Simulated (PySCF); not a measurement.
Task: Write Cartesian coordinates for `[AsH3+][AlH2-][CH]1CCC1` as optimised with PBE0-D3(BJ)/def2-SVP.

Result: 
```
atom  x, y, z in Å
As1    2.1474    0.3863   -1.0130
Al2    1.1802   -1.2568    0.8062
C3    -0.7253   -0.7115    0.8339
C4    -1.0405    0.8014    0.9774
C5    -1.4027    0.8399   -0.5196
C6    -1.4822   -0.6988   -0.5217
H7     2.1070    1.8820   -0.8071
H8     3.6234    0.2715   -1.3158
H9     1.6568    0.3640   -2.4415
H10    1.5881   -2.5996    0.0268
H11    2.1496   -0.7417    1.9779
H12   -1.2045   -1.3417    1.6058
H13   -0.2393    1.4782    1.3220
H14   -1.9219    0.9923    1.6113
H15   -2.3072    1.3966   -0.8095
H16   -0.5784    1.2219   -1.1460
H17   -2.5229   -1.0505   -0.4301
H18   -1.0344   -1.2267   -1.3817
```

Orientation and origin are arbitrary. Atoms count from 1 in this order. Al2 (aluminium bonded to As, C and 2 H) has angles from 94.7° to 118.8°. As1 (arsenic bonded to Al and 3 H) is distorted tetrahedral (angles from 97.3° to 121.6°). The 4-membered ring C3–C4–C5–C6 has internal angles of 88.5° to 89.3°; it is puckered, 0.10 Å rms from its mean plane, widest ring torsion 16°. Of the pairs four or more bonds apart, As1···H16 is among the closest relative to their van der Waals radii: 2.85 Å, 94 % of the sum of Bondi's values.

Bonds between heavy atoms (Å): As1–Al2 2.635, Al2–C3 1.982, C3–C4 1.552, C4–C5 1.541, C5–C6 1.541, C3–C6 1.553.

Computed, not measured: PBE0-D3(BJ)/def2-SVP geometry optimisation, gas phase (PySCF).

Point group: near Cs, missed by 0.08 Å at most; the miss may be what the optimiser left on a soft mode. Stationary, but not proved a minimum. One conformer, not necessarily the lowest (As1–Al2–C3–C4 -50°, Al2–C3–C4–C5 105°, C3–C4–C5–C6 16°, C4–C5–C6–C3 -16°, Al2–C3–C6–C5 -105°).

The run took 4.4 min on an Arm Neoverse V1 with one thread (shared host). That covers the optimisation of the geometry.
